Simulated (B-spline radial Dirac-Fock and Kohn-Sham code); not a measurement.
# Cm³⁷⁺: eigenvalues, ΔSCF and the reference

System: Cm³⁷⁺, [Kr] 4d10 4f13.

The density-functional columns are spherical, spin-unpolarised Dirac-Kohn-Sham results without Breit or QED terms: −ε is minus the orbital energy of the initial state and ΔSCF the difference of two total energies. The reference in the last column comes from relaxed Dirac-Fock hole states (ΔSCF) with Breit and QED corrections and a finite nucleus. All numbers are from a B-spline atomic structure program, in eV; a selection of levels is shown. The Kohn-Sham columns are given as differences from the reference. For the 1s level of heavy atoms much of the gap between ΔSCF and the reference is the Breit and QED part, -855.1 eV here; for other levels the error of the functional can be larger.

```
level  LDA −ε − DF  LDA ΔSCF − DF  Dirac-Fock
   1s         +9.3         +857.7    129539.2
   2s       -202.4          -22.1     25815.8
2p1/2       -120.6         +111.5     24941.1
2p3/2       -172.5           +6.8     20253.5
   3s       -135.1          -68.4      7592.5
3p1/2       -108.6          -37.1      7197.2
3p3/2       -111.4          -48.9      6090.5
3d3/2        -87.0          -14.4      5478.7
3d5/2        -90.6          -20.9      5261.8
   4s        -78.1          -41.9      2876.1
4p1/2        -67.0          -30.6      2694.8
4p3/2        -66.2          -32.8      2386.5
4d3/2        -51.3          -17.3      2099.8
4d5/2        -51.5          -18.2      2042.7
   4f        -34.8           +0.2      1661.8
```

Values without a named source are computed, but for edge energies of neutral atoms, which are taken from tables.
